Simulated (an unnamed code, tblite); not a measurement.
Adding an electron: Si₂C₄⁺ (the lowest doublet isomer of a short search). Total charge 1; doublet. Geometry: PBE-D4/def2-SVP. The unnamed code, gas phase; energy differences of separate SCF runs; the reduced species is a triplet (the singlet lies 0.55 eV higher at PBE0-D4/def2-TZVP).

```xyz
6

Si   -0.6864   -0.3691   -3.6398
Si    0.6947    0.3665    3.6385
C    -0.3597   -0.1907   -1.8930
C     0.3568    0.1916    1.8935
C    -0.1255   -0.0648   -0.6491
C     0.1201    0.0665    0.6500
```

The xTB rows come from tblite. LC-ωPBE has ω = 0.4 bohr⁻¹. The structure comes from a short search, and lower isomers may exist.

```tsv
level	−HOMO (eV)	−LUMO (eV)	vertical EA (eV)	HOMO–LUMO gap (eV)
GFN2-xTB	–	–	9.55	–
PBE-D4/def2-TZVP	9.64	9.48	7.28	0.15
PBE0-D4/def2-TZVP	10.30	8.77	7.25	1.53
```

**Question.** Estimate the rows for GFN1-xTB, LC-ωPBE/def2-TZVP.

**Answer.** 
| level | −HOMO (eV) | −LUMO (eV) | vertical EA (eV) | HOMO–LUMO gap (eV) | remarks |
| --- | --- | --- | --- | --- | --- |
| GFN1-xTB | – | – | 10.37 | – | – |
| LC-ωPBE/def2-TZVP | 12.31 | 6.73 | 7.19 | 5.58 | spin-contaminated (⟨S²⟩ 0.86) (+1 doublet), spin-contaminated (⟨S²⟩ 2.21) (triplet) |

  HOMO and LUMO are the levels of the spin that leaves or enters (xTB has no such levels and no spin-polarisation term). Other spin states of the ions may lie lower, which would lower the ionisation energy or raise the affinity. Raw xTB energy differences between charge states are shifted by several eV; the methods need an empirical correction for them.

Wall-clock times with 6 atoms in the input: PBE-D4/def2-TZVP single point in the unnamed code (2 runs), 2.4 to 6.5 s each on 4 threads; PBE0-D4/def2-TZVP single point in the unnamed code (2 runs), 4.4 to 18 s each on 4 threads; LC-wPBE/def2-TZVP single point in the unnamed code (2 runs), 44 to 45 s each on 4 threads. They ran on Arm Neoverse V2. The times give a sense of scale, and aren't a controlled comparison. The hosts were shared with other jobs. The unnamed code was a development build.
